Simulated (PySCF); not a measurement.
NMR parameters of Cu(IH)(SeMe)

Cu(IH)(SeMe), C4H7CuN2Se, point group C1.

Geometry:
```csv
atom,x (Å),y (Å),z (Å)
Cu1,0.189,-0.563,-1.161
C2,0.223,-0.569,0.748
N3,1.200,-0.156,1.587
C4,0.862,-0.297,2.915
C5,-0.391,-0.823,2.924
N6,-0.746,-0.973,1.601
H7,2.081,0.207,1.245
H8,1.521,-0.015,3.731
H9,-1.043,-1.092,3.750
H10,-1.626,-1.348,1.273
Se11,0.119,-0.573,-3.430
C12,-0.514,1.266,-3.726
H13,-1.519,1.418,-3.309
H14,-0.559,1.434,-4.812
H15,0.172,2.006,-3.291
```

GIAO calculations in PySCF 2.14.0 with density-fitted response routines on the PBE0-D3(BJ)/def2-SVP structure: isolated species, non-relativistic, equivalent atoms averaged; basis pcSseg-1 (pcSseg-2 on Cu).

**Question.** Give the isotropic shieldings (ppm) with B3LYP, PBE, PBE0.

**Answer.** 
```tsv
atoms	environment	B3LYP	PBE	PBE0
Se11	selenium bonded to C, Cu	2003	1958	2098
Cu1	Cu bonded to C, Se	952	733	1005
N3/N6	nitrogen bonded to 2 C, H	58.0	62.2	63.2
C2	carbon bonded to Cu, 2 N	-3.3	11.0	4.0
C4/C5	carbon bonded to C, N, H	58.7	63.2	64.1
C12	carbon bonded to Se, 3 H	174.7	175.3	180.7
H7/H10	hydrogen on a nitrogen bonded to 2 C	22.87	22.86	22.64
H8/H9	hydrogen on a carbon bonded to C, N	24.51	24.43	24.28
H13/H14/H15	hydrogen on a carbon bonded to Se	29.84	29.58	29.75
HOMO–LUMO gap (eV)	–	3.45	1.94	3.91
```

**Question.** And the chemical shifts, against references computed in the same way?

**Answer.** 
| atoms | nucleus, reference | B3LYP | PBE | PBE0 |
| --- | --- | --- | --- | --- |
| Se11 | ⁷⁷Se, Me2Se | -323 | -288 | -329 |
| N3/N6 | ¹⁵N, NH3 | 205.5 | 202.8 | 202.4 |
| C2 | ¹³C, TMS | 182.5 | 169.1 | 180.4 |
| C4/C5 | ¹³C, TMS | 120.6 | 116.9 | 120.4 |
| C12 | ¹³C, TMS | 4.5 | 4.8 | 3.7 |
| H7/H10 | ¹H, TMS | 8.51 | 8.34 | 8.63 |
| H8/H9 | ¹H, TMS | 6.87 | 6.77 | 6.99 |
| H13/H14/H15 | ¹H, TMS | 1.55 | 1.62 | 1.52 |

**Question.** Which part of the shielding of Se11 depends on the functional?

**Answer.** Diamagnetic: B3LYP 2999, PBE 2999, PBE0 2999 ppm; paramagnetic: B3LYP -996, PBE -1041, PBE0 -901 ppm. The diamagnetic part, set mainly by inner electrons, hardly moves; the paramagnetic part goes with low-lying magnetically allowed excitations and carries the spread.

**Question.** What couplings does PBE/pcJ-1 (pcSseg-1 on Cu, pcSseg-1 on Se) (spin–dipole term only in couplings to heteroatoms) give?

**Answer.** ¹J(C4,H8) = 189.7, ¹J(C12,H13) = 132.4, ¹J(N3,H7) = -99.1, ¹J(C4,C5) = 76.7, ¹J(N3,C4) = -7.5, ²J(C2,H7) = 13.5, ²J(C4,H9) = 12.9, ²J(H13,H14) = -9.7, ²J(C4,H7) = 7.3, ²J(N3,C5) = -4.8, ²J(N3,H8) = -3.6, ²J(C2,C4) = -2.4, ³J(N3,H10) = -7.4, ³J(C4,H10) = 5.9 Hz (averaged over equivalent pairs; isotopes ¹³C, ¹H, ¹⁵N).

Relativistic effects, spin–orbit coupling among them, are left out; they matter for Se and for the light atoms bonded to it. Experimental scales use liquid or dissolved standards, which lie at an offset from isolated NH3 (liquid NH3: subtract about 20 ppm). Unscaled 15N shifts of sp2 nitrogen come out 20 to 40 ppm too high even then.

Time and hardware: 4 timed runs behind this (inputs of 15 atoms) took 1.8 to 2.8 min of wall time each, on one thread of Arm Neoverse N1. For example: B3LYP/pcSseg-1 Cu:pcSseg-2 NMR shielding, 1.8 min; PBE0/pcSseg-1 Cu:pcSseg-2 NMR shielding, 2.4 min; PBE/pcSseg-1 Cu:pcSseg-2 NMR shielding, 2.6 min. Each time covers all that its run computed. The hosts were shared, so the times are rough.
